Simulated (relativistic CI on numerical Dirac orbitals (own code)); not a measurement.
**Level scheme of Ts LVIII**

Computed by Dirac-Coulomb-Breit CI, KLI orbitals optimised for each configuration, model QED, unscaled Slater integrals (own radial code, finite nucleus).

CI space (outside the closed core [Kr]): 4d¹⁰4f¹⁴, 4d¹⁰4f¹³5s, 4d¹⁰4f¹²5s², 4d¹⁰4f¹³5p, 4d¹⁰4f¹²5s5p, 4d⁹4f¹⁴5s, 4d⁹4f¹³5s², 4d¹⁰4f¹³5d, 4d¹⁰4f¹²5s5d, 4d¹⁰4f¹²5p², 4d⁹4f¹³5s5p, 4d⁹4f¹⁴5p, 4d¹⁰4f¹³5f, 4d¹⁰4f¹²5p5d, 4d⁸4f¹⁴5s², 4d¹⁰4f¹³6s. Levels of other configurations are missing.

```tsv
No.	Configuration	Term	J	E (eV)	%	Landé g	jj configuration (%)
1	4d¹⁰4f¹⁴	¹S	0	0.00	100		closed (100)
2	4d¹⁰4f¹³5s	³F°	4	447.47	100	1.240	4f7/2^7 5s (100)
3	4d¹⁰4f¹³5s	¹F°	3	448.93	54	1.027	4f7/2^7 5s (100)
4	4d¹⁰4f¹³5s	³F°	2	495.92	100	0.654	4f5/2^5 4f7/2^8 5s (100)
5	4d¹⁰4f¹³5s	³F°	3	497.09	54	1.034	4f5/2^5 4f7/2^8 5s (100)
6	4d¹⁰4f¹³5p	³D	3	572.15	55	1.194	4f7/2^7 5p1/2 (100)
7	4d¹⁰4f¹³5p	³G	4	573.20	42	1.072	4f7/2^7 5p1/2 (100)
8	4d¹⁰4f¹³5p	³G	3	620.77	74	0.812	4f5/2^5 4f7/2^8 5p1/2 (100)
9	4d¹⁰4f¹³5p	³F	2	622.95	44	0.880	4f5/2^5 4f7/2^8 5p1/2 (100)
10	4d¹⁰4f¹²5s²	³H	6	907.54	91	1.141	4f7/2^6 (99)
11	4d¹⁰4f¹²5s²	³F	4	909.80	60	1.132	4f7/2^6 (100)
12	4d¹⁰4f¹²5s²	¹D	2	918.80	52	1.090	4f7/2^6 (99)
13	4d¹⁰4f¹²5s²	³P	0	933.53	53		4f7/2^6 (98)
14	4d¹⁰4f¹²5s²	³H	5	954.94	100	1.022	4f5/2^5 4f7/2^7 (100)
15	4d¹⁰4f¹³5p	¹D	2	955.97	53	1.047	4f7/2^7 5p3/2 (97)
16	4d¹⁰4f¹³5p	³G	5	957.03	100	1.191	4f7/2^7 5p3/2 (100)
17	4d¹⁰4f¹²5s²	¹G	4	957.95	39	1.031	4f5/2^5 4f7/2^7 (99)
18	4d¹⁰4f¹³5p	¹F	3	958.68	42	1.134	4f7/2^7 5p3/2 (98)
19	4d¹⁰4f¹²5s²	³F	3	958.76	99	1.073	4f5/2^5 4f7/2^7 (99)
20	4d¹⁰4f¹³5p	³F	4	961.92	72	1.171	4f7/2^7 5p3/2 (100)
21	4d¹⁰4f¹²5s²	³P	2	966.60	57	1.148	4f5/2^5 4f7/2^7 (98)
22	4d¹⁰4f¹²5s²	¹I	6	967.91	91	1.003	4f5/2^5 4f7/2^7 (99)
23	4d¹⁰4f¹²5s²	³P	1	971.92	100	1.491	4f5/2^5 4f7/2^7 (100)
24	4d¹⁰4f¹³5p	³D	1	1002.69	99	0.484	4f5/2^5 4f7/2^8 5p3/2 (99)
25	4d¹⁰4f¹²5s²	³H	4	1005.00	72	0.852	4f5/2^4 4f7/2^8 (99)
26	4d¹⁰4f¹³5p	³G	4	1006.57	54	1.027	4f5/2^5 4f7/2^8 5p3/2 (100)
27	4d¹⁰4f¹³5p	³F	2	1007.60	53	0.870	4f5/2^5 4f7/2^8 5p3/2 (98)
28	4d¹⁰4f¹³5p	³F	3	1009.64	47	0.990	4f5/2^5 4f7/2^8 5p3/2 (97)
29	4d¹⁰4f¹²5s²	³F	2	1012.51	46	0.895	4f5/2^4 4f7/2^8 (99)
30	4f¹²(3H)5s<4H>5p	⁵G°	6	1018.61	36	1.184	4f7/2^6 5s 5p1/2 (99)
31	4f¹²(1G)5s<2G>5p	³G°	4	1021.23	22	1.175	4f7/2^6 5s 5p1/2 (100)
32	4d⁹4f¹⁴5s	³D	3	1023.78	95	1.314	4d5/2^5 5s (95)
33	4d⁹4f¹⁴5s	¹D	2	1026.81	57	1.056	4d5/2^5 5s (96)
34	4f¹²(3H)5s<4H>5p	³I°	7	1027.41	46	1.169	4f7/2^6 5s 5p1/2 (99)
35	4d¹⁰4f¹²5s5p	³H°	6	1028.21	28	1.105	4f7/2^6 5s 5p1/2 (99)
36	4f¹²(3H)5s<2H>5p	³G°	5	1028.45	41	1.111	4f7/2^6 5s 5p1/2 (99)
37	4f¹²(3F)5s<4F>5p	³G°	5	1029.98	39	1.176	4f7/2^6 5s 5p1/2 (100)
38	4d¹⁰4f¹²5s5p	³F°	4	1030.49	26	1.100	4f7/2^6 5s 5p1/2 (100)
39	4f¹²(3F)5s<2F>5p	³D°	3	1030.57	25	1.078	4f7/2^6 5s 5p1/2 (100)
40	4f¹²(1D)5s<2D>5p	³D°	2	1030.60	27	1.125	4f7/2^6 5s 5p1/2 (99)
41	4d¹⁰4f¹²5s²	¹S	0	1030.79	53		4f5/2^4 4f7/2^8 (98)
42	4f¹²(3P)5s<4P>5p	³D°	3	1039.42	28	1.180	4f7/2^6 5s 5p1/2 (99)
43	4f¹²(1D)5s<2D>5p	³D°	1	1039.43	39	0.946	4f7/2^6 5s 5p1/2 (99)
44	4f¹²(1D)5s<2D>5p	³F°	2	1039.59	24	1.092	4f7/2^6 5s 5p1/2 (99)
45	4f¹²(1S)5s<2S>5p	³P°	0	1045.91	63		4f7/2^6 5s 5p1/2 (99)
```

Energies count from the lowest computed level; ° marks odd parity. Percentages are summed over parent terms; the parents shown are those of the largest component, closed shells are left out there, and <> holds an intermediate term. Filled j subshells are mostly left out of the jj labels.

The mean weight of the leading LS term, summed over parents, in these 45 levels is 59 %, and that of the leading jj configuration (from the same eigenvectors) 99 %, so jj coupling describes them better and the LS labels are nominal.

At this charge energies of transitions that change n are usually good to better than 1 %, and those within a shell (Δn = 0) to a few per cent.

LS names give the leading component of a level, which can be under half, so a name can repeat, a term be missing and a line seem to break the LS rules.

The run behind this took 1.5 s of wall time on one thread (processor not recorded).
